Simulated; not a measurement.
Reactions of `OC(F)[SiH3]`.

Isolated molecules relaxed with PBE0-D4/def2-TZVP; ΔE leaves out vibrations. CBS: MP2 limit from def2 TZ/QZ plus the TZ coupled-cluster correction, frozen cores. This one scheme is used for every species. DFT in def2-TZVPP. For As, Ga, Se outer-core shells are correlated without core-valence functions, which leaves a few kJ/mol of doubt a bond. Scalar relativity is left out up to krypton. One conformer a species, not always the lowest.

| reaction | MP2/CBS(def2) (eV) | PBE-D4 (eV) | PBE0-D4 (eV) | CCSD(T)/CBS(def2) (eV) |
| --- | --- | --- | --- | --- |
| `OC(F)[SiH3]` + `CO[SiH](O)O` → `CO[SiH](O)O[SiH3]` + `OCF` | -1.44 | -1.21 | -1.31 | -1.40 |
| `OC(F)[SiH3]` + `O[SiH2][NH][AlH2]` → `[AlH2][NH][SiH2]O[SiH3]` + `OCF` | -1.46 | -1.23 | -1.34 | -1.42 |
| `OC(F)[SiH3]` + arsine → `OC([SiH3])[AsH2]` + H–F | -0.51 | -0.21 | -0.24 | -0.36 |
| `OC(F)[SiH3]` + H₂S → `FC([SiH3])S` + H₂O | -0.31 | -0.19 | -0.18 | -0.22 |
| `OC(F)[SiH3]` + H₂Se → `FC([SiH3])[SeH]` + H₂O | -0.36 | -0.20 | -0.18 | -0.26 |
| `OC(F)[SiH3]` + `NC(N)(F)F` → `NC(F)(F)N[SiH3]` + `OCF` | -0.84 | -0.68 | -0.75 | -0.79 |
| `OC(F)[SiH3]` + `NCS` → `NCS[SiH3]` + `OCF` | -0.96 | -0.88 | -0.92 | -0.89 |
| `OC(F)[SiH3]` + CH₃NH₂ → `CNC(O)F` + SiH₄ | -0.17 | -0.15 | -0.20 | -0.17 |
| `OC(F)[SiH3]` + `BN` → `BNC(O)F` + SiH₄ | 0.00 | 0.00 | -0.04 | -0.02 |
| `OC(F)[SiH3]` + `[NH2][GaH][OH]` → `[NH2][GaH][O][SiH3]` + `OCF` | -1.46 | -1.23 | -1.35 | -1.41 |

Largest T1 diagnostic: 0.014, for `[NH2][GaH][OH]`.

Wall times of runs on species here (2 to 14 atoms): PBE-D4/def2-TZVPP single point (25 runs), 0.2 to 7.5 s each on 2 to 4 threads, plus one NVIDIA H100 GPU for one of the runs; PBE0-D4/def2-TZVP vibrational analysis (19 runs), 0.8 s to 2.6 min each on 2 to 4 threads. They ran on various AMD EPYC, Arm Neoverse and Intel Xeon processors (where recorded). Some hosts and some GPUs were shared with other jobs. The program was a development build.
